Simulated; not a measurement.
Results of a calculation; reference values are marked as such.
Yb3+, 67 electrons, occupied as [Kr] 4d10 4f13 5s2 5p5 6s1 (not the ground configuration). Code: a radial shooting solver on a logarithmic mesh with Libxc functionals. Model: scalar-relativistic Kohn-Sham, r2SCAN, spin-polarised, spherical densities, finite nucleus; open shells are filled with parallel spins first (spin-orbit coupling, left out, can overturn this in heavy ions); meta-GGA in the generalised Kohn-Sham scheme; Fermi nuclear charge, rms radius 5.3108 fm.

Unscreened Slater integrals over Kohn-Sham orbitals (cm^-1). They are taken over the spin-up orbitals.

\begin{tabular}{lr}
integral & value \\ \hline
F0(6s,6s) & 69882 \\
F0(6s,4f) & 90613 \\
G3(6s,4f) & 3806.7 \\
F0(6s,5p) & 85016 \\
G1(6s,5p) & 7718.6 \\
F0(6s,5s) & 86642 \\
G0(6s,5s) & 4390.2 \\
F0(4f,4f) & 283390 \\
F2(4f,4f) & 133590 \\
F4(4f,4f) & 83591 \\
F6(4f,4f) & 60075 \\
F0(4f,5p) & 174720 \\
F2(4f,5p) & 58851 \\
G2(4f,5p) & 29711 \\
G4(4f,5p) & 23108 \\
F0(4f,5s) & 196000 \\
G3(4f,5s) & 35192 \\
F0(5p,5p) & 145040 \\
F2(5p,5p) & 78461 \\
F0(5p,5s) & 154920 \\
G1(5p,5s) & 103800 \\
F0(5s,5s) & 167800 \\
\end{tabular}

Derived for the open shells (J is the average intra-shell exchange parameter used in DFT+U). 4f: F4/F2 = 0.626, F6/F2 = 0.450, J = (286 F2 + 195 F4 + 250 F6)/6435 = 10800 cm^-1. 5p: J = F2/5 = 15690 cm^-1.

Timing: the run behind this needed 0.32 s of wall time on one thread (processor not recorded).
